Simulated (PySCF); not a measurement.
**NMR problem set**

Computational details: geometry: GFN2-xTB, shieldings: GIAO PBE0/pcSseg-1, in PySCF 2.14 (single conformer, rapidly exchanging positions averaged, no relativistic terms, no solvent).

δ = σ(ref) − σ, references computed at the same level: TMS for ¹H (31.72 ppm) and ¹³C (186.93 ppm). Splittings of carbon signals by F and P are missing where no couplings were computed. Where no couplings were computed, multiplicities follow the n + 1 count of equivalent neighbours, and m marks all less simple cases (inequivalent or close neighbours, rings, F or P nearby). Shifts are as computed. Against solution values, carbons near 30 ppm lie about +3 ppm off and those near 130 ppm about +5 ppm. Of 1211 compounds with measured shifts, 218 miss one by over three times the rms of a fit or turn the order of signals round; such compounds aren't used in these exercises.

**Question.** C6H11N3. ¹H NMR (600 MHz, computed): δ 7.59 (s, 1H), 4.09 (s, 3H), 2.90 (sept, 1H), 1.32 (d, 6H). ¹³C{¹H} NMR (computed): δ 150.2 (C), 134.0 (CH), 34.8 (CH3), 28.1 (CH), 26.4 (CH3). Give a structure.

**Answer.** `InChI=1S/C6H11N3/c1-5(2)6-4-7-8-9(6)3/h4-5H,1-3H3`. The formula gives 3 degrees of unsaturation (1 ring in the answer). 5 carbon signals for 6 carbons: some carbons are equivalent by symmetry or fast rotation. Carbon types of the structure: 1 × C, 2 × CH, 3 × CH3, which accounts for all hydrogens. δC 150.2: substituted aromatic carbon next to a ring nitrogen. δC 134.0: aromatic CH next to a ring nitrogen. δC 34.8: methyl carbon bonded to N; pulled downfield by the heteroatom. δH 2.90: hydrogen on an sp3 CH on an aromatic ring; benzylic-type position, deshielded by the ring.

This is the structure that produced the data.

**Question.** C7H6F2. ¹H NMR (600 MHz, computed): δ 7.93 (m, 2H), 7.81 (m, 1H), 7.80 (m, 2H), 6.79 (m, 1H). ¹³C{¹H} NMR (computed): δ 142.4 (C), 136.5 (CH), 134.2 (CH), 133.0 (CH), 122.8 (CH). Give a structure.

**Answer.** SMILES FC(F)c1ccccc1. The formula gives 4 degrees of unsaturation (1 ring in the answer). 5 carbon signals for 7 carbons: some carbons are equivalent by symmetry or fast rotation. Carbon types of the structure: 1 × C, 6 × CH, which accounts for all hydrogens. δC 142.4: substituted aromatic carbon. δC 136.5, 134.2, 133.0: aromatic CH; the aromatic region. δC 122.8: sp3 CH bonded to 2 F, on an aromatic ring; 2 electronegative neighbours deshield it. δH 7.93, 7.81, 7.80: hydrogen on an aromatic CH; ring-current deshielding.

The data come from this structure; uniqueness wasn't tested.

**Question.** C6H11N3. ¹H NMR (400 MHz, computed): δ 4.28 (q, 2H), 2.50 (s, 3H), 2.33 (s, 3H), 1.36 (t, 3H). ¹³C{¹H} NMR (computed): δ 144.3, 133.5, 44.4, 19.1, 12.8, 9.6. Identify the compound.

**Answer.** `InChI=1S/C6H11N3/c1-4-9-6(3)5(2)7-8-9/h4H2,1-3H3`. The formula gives 3 degrees of unsaturation (1 ring in the answer). 6 carbon signals for 6 carbons: no two carbons are equivalent. Carbon types of the structure: 2 × C, 1 × CH2, 3 × CH3, which accounts for all hydrogens. δC 144.3, 133.5: substituted aromatic carbon next to a ring nitrogen. δC 44.4: sp3 CH2 bonded to N; pulled downfield by the heteroatom. δC 19.1: methyl carbon; aliphatic region, no heteroatom directly attached. δC 12.8, 9.6: methyl carbon on an aromatic ring; aliphatic region, no heteroatom directly attached.

The shifts were computed for this structure.

Time and hardware: 3 timed runs behind this (PBE0/pcSseg-1 NMR shielding; inputs of 15 to 20 atoms) needed 25 to 47 s of wall time each, on one thread of AMD EPYC 7R43 or Intel Xeon Platinum 8488C (where recorded). Some hosts were shared with other jobs, which can slow a run.
